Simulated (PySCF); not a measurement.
Be(H)(SH) (BeH₂S), SMILES [BeH][SH]. Atoms are numbered in the order given.

```xyz
4

Be    -0.0011    -1.4138     0.0000
H      0.0422    -2.7435     0.0000
S     -0.0810     0.4881     0.0000
H      1.2582     0.5898     0.0000
```
Charge 0, spin multiplicity 1.

Geometry: ωB97X-D3(BJ)/def2-TZVPD.

Computed with ωB97X/def2-TZVPD (PySCF).

Mulliken values depend strongly on the basis, most of all with diffuse functions as here. ESP charges are fitted to the potential on shells at 1.4 to 2.0 van der Waals radii. Atomic charges (e):

```csv
atom,IAO,Mulliken,meta-Löwdin,ESP fit
Be1,1.29,0.13,1.12,0.51
H2,-0.56,-0.01,-0.47,-0.27
S3,-0.83,-0.29,-0.75,-0.38
H4,0.10,0.17,0.10,0.15
```
